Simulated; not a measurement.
Input:
A basis named .json is the Basis Set Exchange file of that set.

Input:
```yaml
crystal:
  periodic: [false, false, false]
  atoms:
    - {symbol: B, position_ang: [-0.00000000, -0.00000000, -0.57607965]}
    - {symbol: O, position_ang: [-0.00000000, -0.00000000, -1.85962095]}
    - {symbol: Cl, position_ang: [0.00000000, 0.00000000, 1.04455093]}
basis:
  gaussian:
    orbitals: cc-pV_D+d_Z.json
total_charge: 1
magnetization: {spin_polarized: true, initial_magnetization: 1}
correlation: {method: ccsd_t, electrons: outside_noble_gas}
```

What final total energy does it print?

-559.12142 Eh (CCSD(T)/cc-pV(D+d)Z). The basis has 51 functions.
